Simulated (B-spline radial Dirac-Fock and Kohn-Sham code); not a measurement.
Energy-loss ionisation edge M5 (3d5/2) of Fr

System: the free francium atom in the configuration [Rn] 7s1. The computed values come from a B-spline atomic structure program: the first Born approximation with generalised oscillator strengths from a Dirac-Hartree-Slater potential (longitudinal and transverse terms; continuum final states only, so no white lines or fine structure). The edge is taken at 3000.0 eV (tabulated value).

Partial cross sections σ(β, Δ) in barn, integrated over a window Δ above the edge and up to the collection semi-angle β, for parallel illumination:

```tsv
E₀ (kV)	β (mrad)	Δ = 25 eV	Δ = 50 eV	Δ = 100 eV	Δ = 200 eV	Δ = 300 eV
60	10	?	?	?	?	?
60	20	26.3	42.1	69.5	117	156
60	50	86.9	139	231	393	533
60	100	144	232	387	663	909
80	5	2.78	4.44	7.31	12.2	16.3
80	20	32.3	51.7	85.4	144	193
100	100	125	202	337	580	798
120	10	15.0	24.0	39.6	66.3	88.9
120	20	40.3	64.6	107	180	244
120	50	89.1	143	238	407	555
200	5	7.58	12.1	20.0	33.4	44.6
200	10	22.9	36.6	60.5	102	137
300	5	12.2	19.5	32.2	53.9	72.3
300	50	80.7	130	217	373	512
```

Q: Give the row for 60 kV and 10 mrad.

A: 7.74 b for 25 eV, 12.4 b for 50 eV, 20.4 b for 100 eV, 34.0 b for 200 eV, 45.5 b for 300 eV.
